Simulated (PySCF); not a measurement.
# Simulated characterisation data

Level of theory: geometry from GFN2-xTB, PBE0/pcSseg-1 with gauge-including orbitals, in PySCF 2.14.0 with density-fitted response routines (no relativistic terms, one conformer, fast rotation and ring inversion assumed for equivalent nuclei, gas phase).

Shifts are taken against calculated references (same method and geometry level): $^{1}$H (σ = 31.72 ppm) and $^{13}$C (σ = 186.93 ppm) against TMS. Splittings of carbon signals by F and P are missing where no couplings were computed. Where no couplings were computed, multiplicities follow the n + 1 count of equivalent neighbours, and m marks all less simple cases (inequivalent or close neighbours, rings, F or P nearby). Acid and N–H amide carbonyl carbons lie up to 10 ppm further downfield in solution (hydrogen bonding). Shifts are as computed. Against solution values, carbons near 30 ppm lie about +3 ppm off and those near 130 ppm about +5 ppm; carbons on Cl a further +6 ppm (rms about the fit 2.1 ppm; single classes can miss by 10 ppm). Of 1328 compounds with measured shifts, 309 miss one by over three times the rms of a fit or turn the order of signals round; such compounds aren't used in these exercises. Signals without a measured value on file couldn't be tested in this way; 1H shifts scatter by 0.2 ppm about their fit, and single ones miss by 0.5 ppm. Groups on amide-type nitrogens are kept apart (slow C–N rotation). Carbons bonded to Cl come out too deshielded. OH and NH positions are gas-phase values without hydrogen bonding to other molecules.

Compound 1 (C6H9NO). $^{1}$H NMR (500 MHz, computed): δ 3.27 (s, 2H), 3.25 (sept, 1H), 1.20 (d, 6H). $^{13}$C{$^{1}$H} NMR (computed): δ 209.8, 119.4, 42.0, 31.6, 21.0. Structure: `InChI=1S/C6H9NO/c1-5(2)6(8)3-4-7/h5H,3H2,1-2H3`.

Compound 2 (C5H8F2O2). $^{1}$H NMR (500 MHz, computed): δ 6.64 (m, 1H), 5.56 (s, 2H), 3.82 (q, 2H), 1.36 (t, 3H). $^{13}$C{$^{1}$H} NMR (computed): δ 165.5, 127.6, 97.0, 70.3, 17.3. Structure: `CCOCO/C(F)=C/F`.

Compound 3 (C4H11N). $^{1}$H NMR (500 MHz, computed): δ 2.60 (s, 3H), 2.59 (sept, 1H), 1.05 (d, 6H), 0.20 (br s, 1H). $^{13}$C{$^{1}$H} NMR (computed): δ 55.1 (CH), 37.8 (CH3), 25.0 (CH3). Structure: N-isopropylmethylamine (SMILES C(NC)(C)C).

Compound 4 (C4H2ClFN2). $^{1}$H NMR (500 MHz, computed): δ 8.52 (d, 1H), 8.34 (m, 1H). $^{13}$C{$^{1}$H} NMR (computed): δ 166.5, 147.6, 146.5, 145.8. Structure: `Fc1nccnc1Cl`.

Compound 5 (C6H9NO). $^{1}$H NMR (500 MHz, computed): δ 6.47 (m, 1H), 6.24 (m, 1H), 5.54 (m, 1H), 4.45 (br, 1H), 3.16 (m, 1H), 2.23 (m, 1H), 1.88 (s, 3H). $^{13}$C{$^{1}$H} NMR (computed): δ 167.9, 148.3, 148.2, 51.0, 44.4, 24.4. Structure: `C1[C@@H](NC(C)=O)C=C1`.

Compound 6 (C6H9NO). $^{1}$H NMR (500 MHz, computed): δ 6.51 (m, 2H), 5.28 (m, 2H), 5.28 (m, 2H), 4.83 (br, 1H), 4.33 (br, 1H), 2.95 (t, 1H). $^{13}$C{$^{1}$H} NMR (computed): δ 172.9 (C), 147.9 (CH), 119.9 (CH2), 66.6 (CH). Structure: `C=CC(C=C)C(N)=O`.

Cost: 6 timed runs behind this (PBE0/pcSseg-1 NMR shielding; inputs of 10 to 17 atoms) took 13 to 92 s of wall time each (median 25 s), on one thread of various Arm Neoverse and Intel Xeon processors (where recorded). Some hosts were shared with other jobs.
